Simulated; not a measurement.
Total energies of Si(OMe)2H2 (C2H8O2Si) from the program at PBE0-D4/def2-TZVP, gas phase (1 Eh = 27.2114 eV = 2625.5 kJ/mol). The reference geometry is relaxed at PBE0-D4/def2-SVP.

Cartesian coordinates in Å:
```
Si 0.595 -0.823 -0.619
O 1.306 0.519 0.044
C 1.433 0.753 1.420
H 1.844 -0.124 1.956
H 0.463 1.009 1.884
H 2.121 1.598 1.576
O -1.035 -0.894 -0.326
C -1.977 -0.001 -0.854
H -1.852 0.141 -1.945
H -1.914 0.993 -0.375
H -2.987 -0.402 -0.678
H 1.144 -2.062 -0.004
H 0.858 -0.708 -2.079
```

```csv
state,geometry,energy (Eh)
charge 0 singlet,reference,-520.75504
charge 1 doublet,reference,-520.38038
charge 1 doublet,relaxed at PBE0-D4/def2-SVP,-520.39555
free Si atom (triplet),–,-289.24943
free O atom (triplet),–,-75.01860
free C atom (triplet),–,-37.80537
free H atom (doublet),–,-0.50104
```

**Question.** Work out the vertical ionisation energy to the doublet.

**Answer.** E(charge 1 doublet) − E(charge 0 singlet) = -520.38038 − (-520.75504) = 0.37466 Eh = 10.20 eV. For comparison, −ε of the highest occupied level is 8.19 eV at this level, 2.01 eV less.

**Question.** How much does the charge 1 doublet relax, and what is the adiabatic ionisation energy?

**Answer.** Relaxation: -520.38038 − (-520.39555) = 0.01517 Eh = 0.41 eV. Adiabatic ionisation energy: 0.35949 Eh = 9.78 eV, without zero-point energy. 

**Question.** What is the binding energy per atom against free atoms?

**Answer.** Atoms: 1 × (-289.24943) + 2 × (-75.01860) + 2 × (-37.80537) + 8 × (-0.50104) = -518.90569 Eh. Binding: -518.90569 − (-520.75504) = 1.84935 Eh = 50.32 eV, or 3.87 eV for each of 13 atoms (no zero-point energy, no counterpoise term).

Cost: 3 timed runs behind this (PBE0-D4/def2-TZVP single point; inputs of 13 atoms) took 14 to 26 s of wall time each, on 4 threads of Intel Xeon at 2.5 GHz. Launch command: `dft run in.yaml --threads 4 --pin off --events-out ev --progress --plain --max-ram 4787MiB`. The hosts were shared, and the program was a development build.
